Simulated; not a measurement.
Reaction (hydrogenolysis of a C–F bond): `[CH3][AlH][S]CF` + H₂ → `[CH3][AlH][S]C` + H–F

Calculated with an electronic-structure code (gas phase, PBE0-D4/def2-TZVP geometries, no zero-point term in ΔE). CCSD(T)/CBS adds triple-zeta CCSD(T) − MP2 to the extrapolated MP2 energy (def2 sets, frozen cores). This one scheme is used for every species. One conformer a species, not always the lowest.

```
          species  MP2/CBS(def2) energy (Eh)
`[CH3][AlH][S]CF`                 -819.24605
               H₂                   -1.16771
 `[CH3][AlH][S]C`                 -720.06875
              H–F                 -100.38702
```

Task: Work out ΔE.

Result: ΔE = (-720.06875) + (-100.38702) − (-819.24605) − (-1.16771) = -0.04201 Eh = -110.3 kJ/mol. CCSD(T)/CBS gives -105.0 kJ/mol.

Largest T1 diagnostic among the species: 0.011.

From PBE to PBE0 (25 % exact exchange), in def2-TZVPP and without D4, ΔE moves by −8.9 kJ/mol.

Wall times of runs on species here: CCSD(T)/def2-TZVPP single point (4 runs), 0.1 s to 2.5 min each. They ran on 2 to 4 threads of Arm Neoverse V1 (where recorded). Some shared hosts; development build.
